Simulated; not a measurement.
Name a neutral molecule of C and H with HOMO–LUMO gap (PBE/def2-TZVPP) between 3.40 and 3.70 eV and HOMO energy (PBE/def2-TZVPP) between -5.40 and -5.10 eV (PBE0-D4/def2-TZVP geometry).

`C=C1C=CCC=C1` (3.52 eV, -5.18 eV); `CC=C=C=CC` (3.49 eV, -5.39 eV); `C1=CCCC=C1` (3.51 eV, -5.15 eV); `C1=CC2(C=C1)CC2` (3.67 eV, -5.13 eV); `C=CC(C=C)=CC` (3.58 eV, -5.31 eV). Other molecules can fit too; these were computed, each in one conformer that needn't be the lowest.

Wall-clock times of runs on species here: PBE0-D4/def2-TZVP vibrational analysis (3 runs), 3.2 to 4.7 min each. They ran on 2 to 4 threads of AMD EPYC 7R13 or Arm Neoverse V1, plus one NVIDIA H100 GPU for 2 of the runs. Shared hosts and GPUs; development build.
